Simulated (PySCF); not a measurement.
The PySCF input:
```python
from pyscf import gto, scf, dft

mol = gto.Mole()
mol.atom = '''
    Cl   -1.709449   -0.323751    0.003401
    Si   -0.006771    0.592767    0.008574
    Cl    1.716406   -0.284431   -0.009539
    H    -0.023478    2.040367   -0.015683
'''
mol.basis = 'def2-svp'
mol.charge = 1
mol.spin = 0
mol.verbose = 4
mol.build()

mf = dft.RKS(mol)
mf.xc = 'pbe'
mf.kernel()
```

Problem. What does this run give for the HOMO energy, nuclear repulsion energy, HOMO-LUMO gap, Mulliken (on the basis functions themselves) charges in atom order, total energy, number of basis functions?

Solution. 
```
Quantity                                                                                           Result
------------------------------------------------------------------  -------------------------------------
HOMO energy                                                                                     -14.72 eV
nuclear repulsion energy                                                                      186.2134 Eh
HOMO-LUMO gap                                                                                     4.98 eV
Mulliken (on the basis functions themselves) charges in atom order  Cl1 0.11, Si2 0.67, Cl3 0.11, H4 0.10
total energy                                                                               -32907.7834 eV
number of basis functions                                                                              59
```
